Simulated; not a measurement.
Saddle point of C₂H₈OSi, singlet (C₂H₈OSi (C[SiH](C)O) → CH₄OSi ([CH3][SiH][O]) + CH₄; bonds formed: C2–H4; bonds broken: Si1–C2, O3–H4), PBE0-D4/def2-TZVP structure:

```
12
angstrom
Si -0.2867 -0.3080 -0.7837
C 1.0610 1.0858 0.0951
O 0.8847 -1.0205 -1.5452
H 1.3143 0.0853 -0.7376
H -1.2336 0.5847 -1.5104
C -1.1402 -1.0414 0.6864
H 0.1910 1.7546 0.1392
H 1.3529 0.8000 1.1037
H 1.8444 1.6873 -0.3736
H -1.7075 -0.2944 1.2469
H -0.4314 -1.5377 1.3515
H -1.8488 -1.7957 0.3277
```

Energies are electronic, without zero-point energy. Barriers and step energies count from the start structure reached by relaxing down the imaginary mode; all methods use the PBE0-D4 structures, on which another method's saddle can fall below an end. Computed with an electronic-structure code (basis: def2-TZVPP, with def2-QZVPP for the basis limit); correlated methods freeze the cores. B3LYP uses VWN-RPA correlation. Extrapolation: Hartree–Fock as exp(−7.88 √X), correlation as X^−2.97.

| method | barrier (eV) | step energy (eV) |
| --- | --- | --- |
| SPW92 | 2.449 | 1.867 |
| PBE-D4 | 2.567 | 1.583 |
| BLYP-D4 | ? | 1.387 |
| r2SCAN-D4 | 2.740 | 1.730 |
| B97M-V | ? | 1.682 |
| PBE0-D4 | ? | 1.832 |
| B3LYP-D4 | 2.888 | 1.615 |
| r2SCAN0-D4 | 2.928 | 1.905 |
| BHLYP-D4 | 3.184 | 1.863 |
| CAM-B3LYP-D4 | 2.972 | 1.747 |
| wB97X-V | 2.970 | 1.816 |
| wB97M-V | 2.926 | 1.771 |
| B2PLYP | 2.904 | 1.623 |
| PBE-QIDH | 2.959 | 1.901 |
| RPA on PBE | 2.937 | 1.615 |
| HF | 3.635 | 1.946 |
| MP2 | 2.875 | 1.707 |
| CCSD | 3.110 | 1.805 |
| CCSD(T) | 2.980 | 1.736 |

(1) Fill in the withheld barriers. (An estimate is asked for; the value comes from the calculation.)

No T1 diagnostic of these runs exceeds 0.017.

Answers

(1) Computed: BLYP-D4 2.681; PBE0-D4 2.832; B97M-V 2.879 eV. Each is the energy of the saddle less that of the start structure, by the same method.

For comparison, the barrier by CCSD(T) at an estimated basis limit (MP2 extrapolated from triple and quadruple zeta, plus CCSD(T) − MP2 in triple zeta) is 2.958 eV.

Labels in which every atom is bracketed show which atoms are joined, not bond orders.

For scale, one of the runs: CCSD(T)/def2-TZVPP, 247 basis functions, launched by `dft run in.yaml --threads 4 --pin off --events-out ev --progress --plain --max-ram 9574MiB`. Hardware: 4 CPU threads of an Arm Neoverse V1, shared host. Wall time 110 s; peak host memory 5.1 GiB.
